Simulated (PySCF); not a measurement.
Structure problem from calculated spectra and properties.

Elements present: C, H and N. Monoisotopic mass: 99.1048 u.

* Polarisability: 82.8 au [PBE0/def2-SVPD]
* UV, first state: lowest singlet excitation: 6.18 eV (201 nm, f = 0.019) [TDDFT PBE0/def2-SVPD]
* Triplet: lowest triplet excitation (Tamm–Dancoff): 4.42 eV [TDA PBE0/def2-SVPD]
* NMR, other nuclei: isotropic shieldings of nuclei other than C and H, by class: 192 (1 N) ppm [GIAO PBE0/pcSseg-1]
* Rotational structure: rotational constants A, B, C: 4.232, 1.642, 1.613 GHz [GFN2-xTB]
* 13C NMR: chemical shifts (computed TMS as zero) by class: 145.9 (1 C), 123.7 (1 C), 53.6 (1 C), 51.6 (1 C), 32.2 (2 C) ppm [GIAO PBE0/pcSseg-1]
* UV, strongest line: among the 8 lowest singlet transitions: S6 at 7.41 eV (167 nm, f = 0.276) [TDDFT PBE0/def2-SVPD]
* Dipole: 1.09 D [PBE0/def2-SVPD]
* 1H NMR: chemical shifts (computed TMS as zero) by class: 6.28 (1 H), 5.39 (1 H), 5.33 (1 H), 2.14 (2 H), 1.06 (6 H), 0.62 (2 H) ppm [GIAO PBE0/pcSseg-1]

The electronic properties come from PySCF, for the isolated species, density fitting. Levels stand in brackets. Geometry: GFN2-xTB, one conformer, isolated molecule. NMR values are class means; diastereotopic atoms form classes of their own.

Question: Which formula fits the mass and the elements?

Answer: C6H13N (calculated 99.1048). No other formula that holds each of these elements comes within 0.0003 u with a fitting electron parity and a possible valence count.

Question: Propose a structure and show how it fits.

Answer: Numbering: `[CH2:1]=[CH:2][CH2:3][C:4]([CH3:5])([CH3:6])[NH2:7]`. Its formula, C6H13N, gives 1 degree of unsaturation: 0 rings and 1 π bond in the structure found. 6 carbons fall into 5 classes; from least to most shielded: alkene CH carbon [C2] (145.9 ppm), terminal =CH2 carbon [C1] (123.7 ppm), allylic carbon [C3] (53.6 ppm), sp3 carbon bound to nitrogen [C4] (51.6 ppm), methyl carbon [C5/C6] (32.2 ppm, 2 C, up to 6.2 ppm apart in this geometry). Hydrogen classes from least to most shielded: 1 H on an alkene CH carbon, C2 (6.28 ppm), 1 H on a terminal =CH2 carbon, C1 (5.39 ppm), 1 H on a terminal =CH2 carbon, C1 (5.33 ppm), 2 H on an allylic carbon, C3 (2.14 ppm, a mean of values up to 0.8 ppm apart in this geometry), 6 H on 2 methyl carbons, C5/C6 (1.06 ppm, a mean of values up to 0.8 ppm apart in this geometry), 2 H on a primary amine nitrogen, N7 (0.62 ppm). The other shieldings belong to: 192 ppm, primary amine nitrogen [N7]. The optimised geometry has point group C1 and is an asymmetric top. Structure: `C=CCC(C)(C)N`. Computed isomers that give other values at the same levels: `C=CN(C)CCC` (13C chemical shifts (computed TMS as zero) by class: 147.5 (1 C), 83.2 (1 C), 63.9 (1 C), 36.3 (1 C), 24.2 (1 C), 13.1 (1 C) ppm); `C=NCC(C)(C)C` (13C chemical shifts (computed TMS as zero) by class: 155.2 (1 C), 79.3 (1 C), 34.8 (1 C), 29.4 (3 C) ppm); `CNCC1CCC1` (13C chemical shifts (computed TMS as zero) by class: 66.2 (1 C), 40.3 (1 C), 36.0 (1 C), 26.2 (2 C), 17.5 (1 C) ppm). The assignments are read from this structure; whether some other isomer fits the data as well wasn't checked.

Shape of the structure used: `[CH2:1]=[CH:2][CH2:3][C:4]([CH3:5])([CH3:6])[NH2:7]`: C1–C2–C3–C4 116°, C2–C3–C4–C5 65°, H–N7–C4–C3 64°, H–N7–C4–C3 -177°.

Wall times with 20 atoms in the input: PBE0/pcSseg-1 NMR shielding (4 runs), 25 to 49 s each; TDDFT PBE0/def2-SVPD, 58 s. They ran on one thread of Arm Neoverse V2 (where recorded). This isn't a like-for-like benchmark. Some hosts were shared, so the times are rough.
